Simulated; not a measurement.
W IV, configuration [Xe] 4f14 5d3.

Method: scalar-relativistic Kohn-Sham, LDA (Slater exchange, Perdew-Wang correlation), spin-polarised, spherical densities, finite nucleus; open shells are filled with parallel spins first (spin-orbit coupling, left out, can overturn this in heavy ions); Fermi nuclear charge, rms radius 5.3658 fm; computed with a radial shooting solver on a logarithmic mesh with Libxc functionals.

Energy parts (Ry):
| part | energy |
|---|---|
| total | -32257.5385 |
| kinetic | 35521.3483 |
| electron-nucleus | -79611.1490 |
| Hartree | 12457.2424 |
| exchange-correlation | -624.9802 |

Orbitals (lengths in bohr, moments of r in powers of bohr; r(90%) holds 90 % of the orbital's charge):
\begin{tabular}{lrrr}
orbital & occ. & eigenvalue (Ry) & r(90%) \\ \hline
1s down & 1 & -5103.807 & 0.0334 \\
1s up & 1 & -5103.807 & 0.0334 \\
2s up & 1 & -882.8373 & 0.120 \\
2s down & 1 & -882.8263 & 0.120 \\
2p up & 3 & -772.8855 & 0.113 \\
2p down & 3 & -772.8764 & 0.113 \\
3s up & 1 & -204.9349 & 0.295 \\
3s down & 1 & -204.9303 & 0.295 \\
3p up & 3 & -172.3593 & 0.301 \\
3p down & 3 & -172.3545 & 0.301 \\
3d up & 5 & -134.7568 & 0.283 \\
3d down & 5 & -134.7491 & 0.283 \\
4s up & 1 & -43.92797 & 0.646 \\
4s down & 1 & -43.91756 & 0.646 \\
4p up & 3 & -33.23304 & 0.695 \\
4p down & 3 & -33.22252 & 0.695 \\
4d up & 5 & -19.65830 & 0.767 \\
4d down & 5 & -19.64526 & 0.767 \\
5s up & 1 & -7.99709 & 1.53 \\
5s down & 1 & -7.89846 & 1.52 \\
5p up & 3 & -5.35270 & 1.80 \\
5p down & 3 & -5.22652 & 1.79 \\
4f up & 7 & -4.60957 & 1.01 \\
4f down & 7 & -4.58355 & 1.00 \\
5d up & 3 & -2.37413 & 2.65 \\
5d down & 0 & -2.21763 & 2.68 \\
\end{tabular}

The highest occupied level is 5d up at -32.302 eV. The electron density at the nucleus is 1.51e+06 e/bohr^3 (large components only). For comparison, the ionisation energy in NIST's Atomic Spectra Database is 38.2 eV (semi-empirical). In exact Kohn-Sham theory the highest level is minus the ionisation energy, but local and semilocal functionals leave it too shallow, through self-interaction and a potential that decays too fast; potentials with the right tail come closer.

Run time: the run behind this took 0.36 s of wall time on one thread of Arm Neoverse N1. The host was shared with other jobs.
